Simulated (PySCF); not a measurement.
## Continuum solvent and chemical shifts

Atoms are numbered as in `[CH2:1]=[CH:2][C:3]([F:4])([F:5])[CH2:6]/[CH:7]=[C:8](/[CH3:9])[CH2:10][F:11]`; H(Xn) means a hydrogen on atom n. Ha(C1) is cis to C3; Hb(C1) is trans to C3.

GIAO PBE0/pcSseg-1 in PySCF 2.14 on one PBE0-D3(BJ)/def2-SVP conformer, non-relativistic, equivalent nuclei averaged. Solvents enter as an IEF-PCM continuum (methanol with ε = 32.6, acetonitrile with ε = 35.7) around the gas-phase geometry. Shifts are referred to TMS, CFCl3 computed in the same medium.

Gas phase, δ in ppm: C2 143.7, C8 142.2, C7 128.0, C1 126.2, C3 123.4, C10 88.5, C6 38.0, C9 21.6, F4/F5 -119.4, F11 -242.8, H(C2) 6.06, Ha(C1) 5.87, Hb(C1) 5.66, H(C7) 5.50. Dipole moment 3.80 D.

Task: How does each δ change in the continuum?

Result: 
| atoms | environment | Δδ, methanol | Δδ, acetonitrile |
| --- | --- | --- | --- |
| C2 | alkene CH | +0.4 | +0.4 |
| C8 | fully substituted alkene carbon | +5.7 | +5.7 |
| C7 | alkene CH | -3.0 | -3.0 |
| C1 | terminal =CH2 carbon | +3.0 | +3.0 |
| C3 | allylic fully substituted sp3 carbon bonded to 2 F | +2.2 | +2.2 |
| C10 | allylic sp3 CH2 bonded to F | +1.6 | +1.7 |
| C6 | allylic sp3 CH2 | +0.6 | +0.6 |
| C9 | allylic methyl carbon | +0.4 | +0.4 |
| F4/F5 | fluorine of a CF2 group | -1.2 | -1.2 |
| F11 | fluorine on an sp3 carbon | -1.3 | -1.3 |
| H(C2) | hydrogen on an alkene CH | +0.11 | +0.11 |
| Ha(C1) | hydrogen on a terminal =CH2 carbon | +0.12 | +0.12 |
| Hb(C1) | hydrogen on a terminal =CH2 carbon | +0.31 | +0.31 |
| H(C7) | hydrogen on an alkene CH | -0.03 | -0.03 |

Changes are relative to the gas phase. The dipole moment becomes 4.76 D in methanol, 4.76 D in acetonitrile.

Task: Which of the listed nuclei move most (in ppm), and what does the model miss?

Result: C8 (fully substituted alkene carbon, +5.7 ppm) in acetonitrile. A continuum only polarises the solute; specific hydrogen bonds, the anisotropy of aromatic solvents and changes of geometry or conformer are outside it.

Time and hardware: 3 timed runs behind this (PBE0/pcSseg-1 NMR shielding; inputs of 22 atoms) needed 24 s to 2.4 min of wall time each, on 1 to 2 threads of Intel Xeon Platinum 8581C or Intel Xeon at 2.5 GHz. The hosts were shared with other jobs, which can slow a run.
